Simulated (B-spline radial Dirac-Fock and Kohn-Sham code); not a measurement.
Model: configuration-average Dirac-Fock orbitals. Program: an atomic code on a B-spline grid.

Question: This computed X-ray form factor belongs to an atom or ion in its tabulated ground configuration. Which?

```tsv
sin θ/λ (Å⁻¹)	f₀
0.05	3.998
0.1	3.991
0.2	3.964
0.25	3.943
0.8	3.482
0.9	3.365
1	3.243
1.1	3.118
1.4	2.745
```

Answer: Ni²⁴⁺, with 4 electrons in [He] 2s2. f₀ tends to the number of electrons as s goes to zero, which the first rows give only roughly, and the rate of fall reflects the nuclear charge, 28.

Question: This computed X-ray form factor belongs to an atom or ion in its tabulated ground configuration. Which?

| sin θ/λ (Å⁻¹) | f₀ |
| --- | --- |
| 0.08 | 18.982 |
| 0.45 | 18.436 |
| 0.55 | 18.167 |
| 0.82 | 17.223 |
| 0.99 | 16.497 |
| 1.21 | 15.452 |
| 1.47 | 14.134 |
| 2.64 | 8.897 |
| 3.2 | 7.351 |

Answer: Re⁵⁶⁺, with 19 electrons in [Ar] 3d1. f₀ tends to the number of electrons as s goes to zero, which the first rows give only roughly, and the rate of fall reflects the nuclear charge, 75.

Question: This computed X-ray form factor belongs to an atom or ion in its tabulated ground configuration. Which?

```
sin θ/λ (Å⁻¹)     f₀
         0.05  4.000
          0.2  3.998
         0.25  3.996
          0.4  3.991
          0.6  3.980
          0.8  3.964
          1.8  3.824
          2.5  3.674
            4  3.257
```

Answer: U⁸⁸⁺, with 4 electrons in [He] 2s2. f₀ tends to the number of electrons as s goes to zero, which the first rows give only roughly, and the rate of fall reflects the nuclear charge, 92.

Question: This computed X-ray form factor belongs to an atom or ion in its tabulated ground configuration. Which?

```
sin θ/λ (Å⁻¹)      f₀
         0.15  44.657
         0.35  39.447
          0.4  37.774
          0.9  22.535
          1.1  19.115
          1.8  12.878
            2  11.453
          2.5   8.409
            4   4.741
```

Answer: Eu¹⁷⁺, with 46 electrons in [Kr] 4d10. f₀ tends to the number of electrons as s goes to zero, which the first rows give only roughly, and the rate of fall reflects the nuclear charge, 63.

Question: This computed X-ray form factor belongs to an atom or ion in its tabulated ground configuration. Which?

```tsv
sin θ/λ (Å⁻¹)	f₀
0.07	82.068
0.13	78.060
0.19	73.159
0.23	69.863
0.5	51.740
0.74	40.707
0.9	35.281
2.37	13.986
3.49	9.362
```

Answer: Rn²⁺, with 84 electrons in [Xe] 4f14 5d10 6s2 6p4. f₀ tends to the number of electrons as s goes to zero, which the first rows give only roughly, and the rate of fall reflects the nuclear charge, 86.
